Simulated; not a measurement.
Results of a calculation; reference values are marked as such.
Th54+, configuration [Kr].

Code: a radial shooting solver on a logarithmic mesh with Libxc functionals. Model: Dirac Kohn-Sham, PBE, spin-unpolarised, spherical densities, finite nucleus; Fermi nuclear charge, rms radius 5.7848 fm.

Energy parts (hartree):
part                       energy
total                 -24295.7186
kinetic                29830.0771
electron-nucleus      -58281.9766
Hartree                 4496.3551
exchange-correlation    -340.1743

Orbitals (lengths in bohr, moments of r in powers of bohr):
1s1/2: occ. 2; eigenvalue (hartree) -4138.978; <1/r> 117.8
2s1/2: occ. 2; eigenvalue (hartree) -855.0978; <1/r> 29.69
2p1/2: occ. 2; eigenvalue (hartree) -828.8064; <1/r> 29.65
2p3/2: occ. 4; eigenvalue (hartree) -702.4494; <1/r> 22.24
3s1/2: occ. 2; eigenvalue (hartree) -291.1477; <1/r> 11.00
3p1/2: occ. 2; eigenvalue (hartree) -279.4313; <1/r> 10.91
3p3/2: occ. 4; eigenvalue (hartree) -249.4925; <1/r> 8.956
3d3/2: occ. 4; eigenvalue (hartree) -231.1395; <1/r> 8.836
3d5/2: occ. 6; eigenvalue (hartree) -224.9166; <1/r> 8.434
4s1/2: occ. 2; eigenvalue (hartree) -138.1527; <1/r> 5.253
4p1/2: occ. 2; eigenvalue (hartree) -132.9471; <1/r> 5.178
4p3/2: occ. 4; eigenvalue (hartree) -122.9302; <1/r> 4.504

The highest occupied level is 4p3/2 at -3345.1 eV. The density falls to 0.001 e/bohr^3 at r = 0.82 bohr. The electron density at the nucleus is 5.222e+06 e/bohr^3.

The run behind this took 0.07 s (wall time) on one thread (processor not recorded).
